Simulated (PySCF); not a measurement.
Input of a response calculation (the driver script's job line, then coordinates in Å):

```
{"job": {"kind": "uv", "xc": "wB97X-D", "basis": "def2-SVPD", "ip": false, "nstates": 10}, "charge": 0, "multiplicity": 1}
Sn     0.436578     1.688377     0.587933
H      0.359394     1.616073     2.304201
H      2.069064     1.695941     0.042605
C     -0.761006     3.259819    -0.224181
H     -1.801359     3.128848     0.103789
H     -0.722569     3.216287    -1.321087
H     -0.395713     4.239327     0.114959
O     -0.402191     0.043900    -0.171662
C      0.295052    -1.170214    -0.291768
C     -0.502483    -2.059461    -1.230009
C      0.513139    -1.827557     1.064371
H      1.294332    -1.000189    -0.751845
H     -1.496494    -2.259819    -0.800329
H      0.006407    -3.019912    -1.404862
H     -0.646047    -1.554715    -2.196273
H      1.113961    -1.184179     1.728309
H     -0.456498    -2.006060     1.555651
H      1.040112    -2.789547     0.967918
```

The program printed, after the SCF cycles:

```
converged SCF energy = -448.9963731832

Static polarisability (au): isotropic 95.190, principal 83.772 92.688 109.109

Singlet excitations
state   eV       nm        f      main configurations
  1   6.1587    201.3   0.00800   H->L 0.60, H->L+2 0.19
  2   7.0131    176.8   0.13599   H-1->L 0.49, H-1->L+2 0.18, H-1->L+1 0.12
  3   7.0412    176.1   0.02989   H->L+1 0.84
  4   7.1935    172.4   0.02613   H->L+2 0.67, H->L 0.11
  5   7.6191    162.7   0.01728   H-2->L 0.60, H-2->L+1 0.13, H-1->L+2 0.11
  6   7.6947    161.1   0.03842   H-1->L+1 0.80
  7   7.7823    159.3   0.00800   H-3->L 0.40, H->L+3 0.34
  8   7.8315    158.3   0.02573   H-1->L+2 0.54, H-1->L 0.14, H-1->L+3 0.11
  9   8.1176    152.7   0.06445   H->L+3 0.32, H-3->L 0.28, H-2->L+2 0.12
 10   8.2262    150.7   0.03093   H-2->L+2 0.34, H->L+4 0.24, H-2->L 0.12

Triplet excitations (Tamm-Dancoff, eV): 5.7730 6.3190 6.7302 6.9907
```

Level of theory: TDDFT wB97X-D/def2-SVPD, vertical, gas phase, core orbitals frozen in the response, def2 core potentials past Kr in PySCF 2.14.0, density-fitted response routines. Isolated species at its PBE0-D3(BJ)/def2-SVP geometry (one conformer only). Atoms past krypton carry effective core potentials; spin–orbit coupling is left out.

Task: What transition dipole goes with state 2?

Result: |μ|² = 3f / (2ΔE) = 3 × 0.1360 / (2 × 0.2577) ≈ 0.791 au, so |μ| = 2.26 D.

Task: What is the gap between the lowest singlet and the lowest triplet?

Result: 6.1587 − 5.7730 = 0.3857 eV (full response against Tamm–Dancoff).

Task: How many basis functions and electrons does this run hold?

Result: 231 basis functions for 66 electrons in 33 doubly occupied orbitals (core potentials stand for the other electrons).

Task: Give the energy of state 4 in hartree, cm⁻¹ and kJ/mol.

Result: 0.26436 hartree, 58019 cm⁻¹, 694.1 kJ/mol.

Task: What share of the summed oscillator strength falls to the strongest level in this window?

Result: State 2 at 177 nm: 0.1360 of 0.3848, or 35%.

Task: Write the structure that the coordinates describe.

Result: SnH2Me(OiPr), `[H][Sn]([H])([CH3])[O]C(C)C` (C4H12OSn), point group C1.

H and L stand for HOMO and LUMO.

wB97X-D is run here without its empirical dispersion term; that term would change no orbital, density or response property at a fixed geometry.

The TDDFT wB97X-D/def2-SVPD run behind this (18 atoms in its input) took 2.7 min on one thread of AMD EPYC, with a peak memory of 1.1 GiB. The host was shared, so the time is rough.
